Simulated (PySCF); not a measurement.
Isomers of CH4OSi2. Isolated molecules, 0 K electronic values unless said otherwise. One relaxed conformer stands for each flexible species; it need not be the lowest. Strings in code marks are SMILES.

Excitations are Tamm–Dancoff values on a coarser integration grid. The basis has no diffuse functions, so Rydberg states are missing or too high.

A: `C(=O)=[SiH][SiH3]`
B: `O=[SiH]C=[SiH2]` (O–Si–C–Si torsion 0°)
C: `[SiH2]=[Si]1CO1`
D: `[SiH3]C1=[SiH]O1`
E: `O=[Si]1C[SiH2]1`
F: `C=[SiH][SiH]=O` (C–Si–Si–O torsion 180°)

Put the candidates in order of T1 excitation (TDA), lowest first, for PBE-D3(BJ)/def2-TZVP // B3LYP-D3(BJ)/def2-TZVP (PySCF).

C (1.77 eV), D (1.95 eV), F (2.03 eV), E (2.43 eV), B (2.48 eV), A (2.74 eV)
